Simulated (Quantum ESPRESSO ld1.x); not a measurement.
Task: The aim is the radon ion Rn+ in [Hg] 6p5. This ld1.x (Quantum ESPRESSO 7.5) run was made with `OMP_NUM_THREADS=1 ld1.x < ld1.in > ld1.out`. Can the result be used? Name any fault.

```
 &input
    zed=86.0,
    iswitch=1,
    rel=1,
    dft='PBE',
    config='[Hg] 6p5',
    rmax=6.0,
    prefix='ld1',
    max_out_wfc=37,
    file_charge='ld1.rho',
 /
```

Output (excerpt):

```
     Program LD1 v.7.5 starts

     --------------------------- All-electron run ----------------------------

     scalar relativistic calculation

     atomic number is 86.00
     dft =PBE   lsd =0 sic =0 latt =0  beta=0.20 tr2=1.0E-14
     Exchange-correlation= PBE
                           (   1   4   3   4   0   0   0)
     mesh =1781 r(mesh) =   5.96347 a.u. xmin = -8.00 dx = 0.00800
     1 Ry =  13.60569312 eV, c = 137.03599908

     n l     nl                  e(Ry)          e(Ha)          e(eV)
     1 0     1S 1( 2.00)     -7251.5391     -3625.7696    -98662.2159
     2 0     2S 1( 2.00)     -1321.0163      -660.5082    -17973.3425
     2 1     2P 1( 6.00)     -1119.7296      -559.8648    -15234.6972
     3 0     3S 1( 2.00)      -324.4966      -162.2483     -4415.0009
     3 1     3P 1( 6.00)      -267.6071      -133.8036     -3640.9806
     4 0     4S 1( 2.00)       -77.8837       -38.9419     -1059.6620
     4 1     4P 1( 6.00)       -59.2662       -29.6331      -806.3581
     3 2     3D 1(10.00)      -213.2442      -106.6221     -2901.3345
     5 0     5S 1( 2.00)       -15.5040        -7.7520      -210.9430
     5 1     5P 1( 6.00)       -10.0744        -5.0372      -137.0697
     4 2     4D 1(10.00)       -38.8553       -19.4277      -528.6539
     6 0     6S 1( 2.00)        -2.2551        -1.1275       -30.6818
     5 2     5D 1(10.00)        -4.0806        -2.0403       -55.5188
     4 3     4F 1(14.00)       -16.6101        -8.3050      -225.9914
     6 1     6P 1( 5.00)        -1.1650        -0.5825       -15.8501

     final scf error:  4.3E-15 reached in  26 iterations

     Etot =  -47112.331131 Ry,  -23556.165565 Ha, -640995.919671 eV

     Ekin =   54072.324524 Ry,   27036.162262 Ha,  735691.453923 eV
     Encl = -118192.048284 Ry,  -59096.024142 Ha,-1608084.738533 eV
     Eh   =   17845.926431 Ry,    8922.963216 Ha,  242806.198517 eV
     Exc  =    -838.533802 Ry,    -419.266901 Ha,  -11408.833578 eV
```

Result: No (inaccurate). The line at issue: rmax=6.0. The mesh cuts the orbital tails; the run ends without a warning, but the energy is off by +0.002839 hartree against the default mesh. The sound input gives -23556.168 hartree.

Run times: of two timed runs behind this, the shorter took 0.77 s of wall time and the longer 0.8 s, on one thread of Intel Xeon at 2.6 GHz. The hosts were shared with other jobs, which can slow a run.
